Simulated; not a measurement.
Question: All-electron calculation, scalar-relativistic Kohn-Sham, exchange-only LDA, spin-polarised, spherical densities, finite nucleus; open shells are filled with parallel spins first (spin-orbit coupling, left out, can overturn this in heavy ions); Fermi nuclear charge, rms radius of each element as measured or else 0.836 A^(1/3) + 0.57 fm. Program: a radial shooting solver on a logarithmic mesh with Libxc functionals. Response by self-consistent Sternheimer equations with the Hartree and adiabatic exchange-only LDA kernel, the relativistic mass of each level held fixed and spin-orbit coupling left out. For heavy and open-shell atoms this level of theory can miss by tens of per cent. Estimate the static dipole polarisabilities of Rn ([Rn]) and K2+ ([Ne] 3s2 3p5) and the C6 coefficients of the three pairs.

Answer: alpha = 38.18 and 4.079 bohr^3; C6 = 477.7 (Rn-Rn), 76.08 (Rn-K2+), 14.06 (K2+-K2+) hartree bohr^6.

Run times: of two timed runs behind this, the shorter needed 0.6 s of wall time and the longer 2.3 s, on one thread (processor not recorded).
